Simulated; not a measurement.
All-electron atom: Ts in [Rn] 5f14 6d10 7s2 7p5 (a chosen configuration; the ground configuration is not known).

Calculated with a radial shooting solver on a logarithmic mesh with Libxc functionals: Dirac Kohn-Sham, RPBE, spin-unpolarised, spherical densities, point nucleus; open shells fill j = l - 1/2 first.

Energy parts (eV):
total: -1465115.06
kinetic: 2315635.72
electron-nucleus: -4269649.88
Hartree: 510116.14
exchange-correlation: -21217.04

Orbitals (lengths in bohr, moments of r in powers of bohr):
orbital  occ.  eigenvalue (eV)      <r^4>
1s1/2       2        -219142.4  4.446e-08
2s1/2       2        -45619.51  5.147e-06
2p1/2       2        -44168.24  2.651e-06
2p3/2       4        -29985.79  9.605e-06
3s1/2       2        -12344.33  0.0001902
3p1/2       2        -11721.12  0.0001536
3p3/2       4        -8258.390  0.0003873
3d3/2       4        -7437.840  0.0002304
3d5/2       6        -6890.789  0.0002871
4s1/2       2        -3614.622   0.003572
4p1/2       2        -3323.103   0.003447
4p3/2       4        -2321.342   0.007564
4d3/2       4        -1917.907   0.007039
4d5/2       6        -1767.066   0.008405
4f5/2       6        -1239.633   0.006627
4f7/2       8        -1194.614   0.007193
5s1/2       2        -988.8243    0.05014
5p1/2       2        -859.2447    0.05452
5p3/2       4        -563.1701     0.1169
5d3/2       4        -389.3134     0.1478
5d5/2       6        -349.4911     0.1771
6s1/2       2        -206.1376     0.7697
6p1/2       2        -157.2593     0.9863
5f5/2       6        -141.3551     0.3156
5f7/2       8        -132.2318     0.3466
6p3/2       4         -88.0521      2.437
6d3/2       4         -33.2813      5.908
6d5/2       6         -27.0840      7.800
7s1/2       2         -24.0998      22.57
7p1/2       2         -12.1515      48.38
7p3/2       3          -4.4468      241.6

The highest occupied level is 7p3/2 at -4.447 eV. Summed over all electrons, <r^2> = 98.06 bohr^2, which gives a Langevin (diamagnetic) susceptibility term of -77.7 x 10^-6 cm^3/mol. The density falls to 0.001 e/bohr^3 at r = 4.88 bohr.

Time and hardware: the calculation behind this took 0.32 s (wall time) on one thread (processor not recorded).
